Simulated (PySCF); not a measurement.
C2H4, charge -1, doublet, geometry from GFN2-xTB (a state made from the parent by changing its charge; the spin is typed, not shown lowest); PBE0/cc-pVDZ, IEF-PCM(water) run with PySCF.

Starting point, a job that works:

The PySCF input:
```python
from pyscf import gto, scf, dft, solvent

mol = gto.Mole()
mol.atom = '''
    C    -0.687064   -0.084816    0.225114
    C     0.687064    0.084816   -0.225114
    H    -1.324085    0.808711    0.089972
    H    -1.195181   -0.975304   -0.188768
    H     1.324085   -0.808711   -0.089972
    H     1.195181    0.975304    0.188768
'''
mol.basis = 'cc-pvdz'
mol.charge = -1
mol.spin = 1
mol.verbose = 4
mol.build()

mf = dft.UKS(mol)
mf.xc = 'pbe0'
mf = mf.PCM()
mf.with_solvent.method = 'IEF-PCM'
mf.with_solvent.eps = 78.3553
mf.kernel()
```

It converges to -78.50367 Eh.

Edit:
```diff
 mf = mf.PCM()
-mf.with_solvent.method = 'IEF-PCM'
+mf.with_solvent.method = 'IEFPCM-SMD'
 mf.with_solvent.eps = 78.3553
```

**Question.** What does the program do after this edit?

**Answer.** The model's name is misspelt. The program stops before any SCF cycle: `RuntimeError: Unknown implicit solvent model: IEFPCM-SMD`.

Edit:
```diff
 mf.xc = 'pbe0'
-mf = mf.PCM()
-mf.with_solvent.method = 'IEF-PCM'
-mf.with_solvent.eps = 78.3553
+mf.PCM()
 mf.kernel()
```

**Question.** What does the program do after this edit?

**Answer.** mf.PCM() returns a new object, which wasn't kept. The run ends without an error, but with the wrong result: -78.39600 Eh against -78.50367 Eh for the correct input (67.6 kcal/mol).

Edit:
```diff
 mf.with_solvent.method = 'IEF-PCM'
-mf.with_solvent.eps = 78.3553
+mf.with_solvent.eps = 'water'
 mf.kernel()
```

**Question.** What does the program do after this edit?

**Answer.** Eps was given the solvent's name. The program stops before any SCF cycle: `TypeError: unsupported operand type(s) for -: 'str' and 'float'`.
